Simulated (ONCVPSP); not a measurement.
Pseudopotential generation for mercury: ONCV, PBE, scalar-relativistic.

```json
{
 "Element": "mercury",
 "Generator": "ONCVPSP 4.0.1",
 "Type": "optimised norm-conserving Vanderbilt (ONCV)",
 "Functional": "PBE",
 "Relativity": "scalar-relativistic",
 "Frozen core": "[Kr] 4d10",
 "Valence charge": "34",
 "Reference configuration": "4f14 5s2 5p6 5d10 6s1.5 (charge +0.5)",
 "Partial waves": "5s+6s: rc 1.45 bohr, ncon 4, nbas 7, qcut 11 1/bohr, 2 projectors; 5p: rc 1.70 bohr, ncon 3, nbas 7, qcut 7.9 1/bohr, 2 projectors, debl 1.2 Ha; 5d: rc 1.60 bohr, ncon 4, nbas 9, qcut 9.8 1/bohr, 1 projector; 4f: rc 0.80 bohr, ncon 4, nbas 9, qcut 22.2 1/bohr, local",
 "Local potential": "the f channel",
 "Core correction": "none"
}
```

In the p channel the program set the typed energies aside and used -2.606, 0.250 Ha.

All-electron outer shells of the reference configuration (PBE, scalar-relativistic, ld1.x):

```tsv
shell	level (eV)	outermost node (bohr)	outermost maximum (bohr)
4d	-353.11	0.20	0.40
5s	-122.57	0.47	0.82
4f	-100.26	–	0.37
5p	-70.92	0.51	0.93
5d	-14.21	0.55	1.17
6s	-10.65	1.08	2.18
```

**Question.** Does the generator finish with these settings?

**Answer.** Yes, a potential is produced and its reference levels are reproduced.

**Question.** Estimate the cutoffs (Ha) at which the residual kinetic energy of the hardest occupied pseudo-wave falls to 1 and 0.1 mHa per electron.

**Answer.** 214 Ha and 231 Ha.

**Question.** Does the potential have ghost states?

**Answer.** Ghosts flagged at negative energy: s at -1474.8 eV, p at -502.0 eV, d at -199.9 eV; GHOST(+) flagged for s at 314.4 eV. A true bound ghost makes a file unfit for plane-wave use.

**Question.** Which valence shell sets the plane-wave cutoff?

**Answer.** 4f: 214 Ha for 1 mHa per electron, against 39 Ha for 5s.

**Question.** Tests: 4f14 5s2 5p6 5d10 6s2; 4f14 5s2 5p6 5d10 6s1; 4f14 5s2 5p6 5d10 6s0; 4f13 5s2 5p6 5d10 6s2. Which has the largest error in its energy relative to the reference configuration, and how large is it?

**Answer.** 4f13 5s2 5p6 5d10 6s2, with -324 meV (all-electron minus pseudo) on +103.85 eV.

The ONCVPSP run behind this took 3 s of wall time on one thread (processor not recorded).
